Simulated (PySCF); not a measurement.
A side-by-side comparison of computed properties.

First species: C4H6F2O.
SMILES: `CO/C=C/C(F)F`

Second species: C8H7Cl.
InChI=1S/C8H7Cl/c1-2-3-7-4-5-8(9)6-7/h4,6H,5H2,1H3

Levels: PBE0/def2-SVPD for dipole moment, HOMO energy, LUMO energy, HOMO–LUMO gap, static isotropic polarisability and electronic spatial extent ⟨r²⟩ about the centre of nuclear charge; TDDFT PBE0/def2-SVPD for lowest singlet excitation; TDA PBE0/def2-SVPD for lowest triplet excitation (Tamm–Dancoff); GFN2-xTB for rotational constant A and rotational constant C. Geometries: GFN2-xTB. Each species is one conformer at its optimised geometry, gas phase, non-relativistic unless stated. Electronic properties by PySCF.

The conformers computed, where there is a choice (atom-mapped SMILES and torsion angles):
- `[CH3:1][O:2]/[CH:3]=[CH:4]/[CH:5]([F:6])[F:7]`: C1–O2–C3–C4 -2°, C3–C4–C5–F6 21°

Question: Which has the higher HOMO energy?

Answer: The second: -6.22 eV against -7.30 eV, a difference of 1.08 eV.

Question: Which has the higher rotational constant A?

Answer: The first: 6.482 GHz against 4.614 GHz, a difference of 1.868 GHz.

Question: Which of the two has the higher dipole moment, and by how much?

Answer: The first: 3.27 D against 1.95 D, a difference of 1.32 D.

Question: Which of the two has the higher T1 energy, and by how much?

Answer: The first: 4.33 eV against 2.64 eV, a difference of 1.69 eV.

Question: Which has the higher ⟨r²⟩?

Answer: The second: 2114 bohr² against 971 bohr², a difference of 1143 bohr².

Question: Which of the two has the higher HOMO–LUMO gap, and by how much?

Answer: The first: 7.32 eV against 5.05 eV, a difference of 2.27 eV.

Question: Which has the higher rotational constant C?

Answer: The first: 1.146 GHz against 0.497 GHz, a difference of 0.649 GHz.

Question: Which has the higher S1 energy?

Answer: The first: 6.75 eV against 4.44 eV, a difference of 2.31 eV.

On the first: The polarisability is 8.42 Å³ as a volume (1 au = 0.148185 Å³), or 1.01 au for each of the 56 electrons. No computed singlet falls in the visible range (750 to 380 nm, 1.65 to 3.26 eV); S1 lies 3.49 eV above its blue end.

On the second: The vertical singlet–triplet gap S1 − T1 is 1.80 eV (TDDFT singlet less Tamm–Dancoff triplet; S1: HOMO→LUMO, weight 0.97; T1: HOMO→LUMO, weight 0.94). S1 lies 0.61 eV below the HOMO–LUMO gap; its leading configuration is HOMO→LUMO, weight 0.97.

Of two timed runs behind this (TDDFT PBE0/def2-SVPD; inputs of 13 to 16 atoms), the shorter needed 49 s of wall time and the longer 50 s, on one thread of Intel Xeon Platinum 8488C. The hosts were shared with other jobs, which can slow a run.
